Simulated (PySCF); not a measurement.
This PySCF input asks for the NMR shieldings of SMILES C/C(=C/Cl)[CH2][GeH2][C](F)(F)F, C$_{5}$H$_{8}$ClF$_{3}$Ge; the geometry comes from GFN2-xTB.

```python
import basis_set_exchange as bse
import numpy as np
from pyscf import gto, dft
from pyscf.prop import nmr

atoms = """
C    -2.075021    1.408419    0.573065
C    -1.461996    0.137989    0.074653
C    -2.036806   -1.037078    0.290199
Cl   -1.294317   -2.485507   -0.263148
C    -0.177560    0.260687   -0.679275
Ge    1.215209   -1.070089   -0.151500
C     2.899008    0.053559   -0.148672
F     2.769241    1.164226    0.610951
F     3.979427   -0.598567    0.320277
F     3.227016    0.488802   -1.384690
H    -1.395182    1.895175    1.271136
H    -3.019735    1.220386    1.075049
H    -2.244550    2.091583   -0.257793
H    -2.964689   -1.179889    0.816383
H    -0.369915    0.124942   -1.747842
H     0.233209    1.262655   -0.550761
H     1.554808   -2.162323   -1.122050
H     1.153091   -1.568652    1.262360
"""
names = dict.fromkeys(["C", "Cl", "Ge", "F", "H"], "pcSseg-1")
basis = {el: gto.basis.parse(bse.get_basis(n, elements=[el], fmt="nwchem")) for el, n in names.items()}
mol = gto.M(atom=atoms, basis=basis, charge=0, verbose=0)
mf = dft.RKS(mol, xc="PBE0")
mf.grids.level = 2
mf.grids.alignment = dft.numint.BLKSIZE   # the property module wants whole blocks of grid points
mf.conv_tol = 1e-9
mf.kernel()

calc = nmr.RKS(mf)   # GIAO
C = mf.mo_coeff
Co = C[:, mf.mo_occ > 0]
resp = mf.gen_response(singlet=True, hermi=2)
def vind(x):   # induced exchange potential for any number of trial vectors
    d = np.einsum("pi,xij,qj->xpq", C, 2 * x.reshape(-1, C.shape[1], Co.shape[1]), Co, optimize=True)
    return np.einsum("xpq,pi,qj->xij", resp(d - d.transpose(0, 2, 1)), C, Co, optimize=True).ravel()
mo1, _ = nmr.rhf.solve_mo1(calc, with_cphf=vind)
sigma = calc.kernel(mo1)
for i, s in enumerate(sigma):   # ppm
    w = np.linalg.eigvalsh((s + s.T) / 2)
    print("%2d %-2s iso %8.1f  s11 %8.1f  s22 %8.1f  s33 %8.1f" % (i, mol.atom_pure_symbol(i), w.mean(), *w))
```

**Question.** What does it print?

**Answer.** 
```
 0 C  iso    161.4  s11    147.3  s22    150.1  s33    187.0
 1 C  iso     38.0  s11    -71.8  s22     32.4  s33    153.3
 2 C  iso     64.1  s11    -28.5  s22    103.1  s33    117.6
 3 Cl iso    736.0  s11    590.1  s22    743.0  s33    874.9
 4 C  iso    164.3  s11    145.4  s22    161.0  s33    186.5
 5 Ge iso   1486.2  s11   1429.9  s22   1455.6  s33   1573.0
 6 C  iso     45.1  s11     36.8  s22     39.8  s33     58.5
 7 F  iso    248.3  s11    147.7  s22    260.0  s33    337.4
 8 F  iso    244.4  s11    145.2  s22    257.0  s33    330.9
 9 F  iso    243.1  s11    146.4  s22    253.1  s33    329.6
10 H  iso     29.6  s11     25.1  s22     28.7  s33     35.0
11 H  iso     29.7  s11     25.1  s22     28.2  s33     35.9
12 H  iso     29.6  s11     25.4  s22     27.7  s33     35.7
13 H  iso     25.8  s11     20.6  s22     27.6  s33     29.2
14 H  iso     29.3  s11     24.9  s22     27.3  s33     35.7
15 H  iso     29.8  s11     23.5  s22     31.1  s33     34.8
16 H  iso     26.8  s11     18.9  s22     24.2  s33     37.4
17 H  iso     27.3  s11     19.6  s22     25.1  s33     37.3
```

These numbers come from an equivalent density-fitted implementation of the same equations, which agrees with the script to about 0.01 ppm for H and up to a few tenths of a ppm for heavy atoms, so last digits may differ.

Relativistic effects, spin–orbit coupling among them, are left out; they matter for Ge and for the light atoms bonded to it.

Size and cost of the density-fitted run: 241 basis functions, 110 s wall time on 1 thread of an Arm Neoverse N1, shared host; peak memory 1.1 GiB.
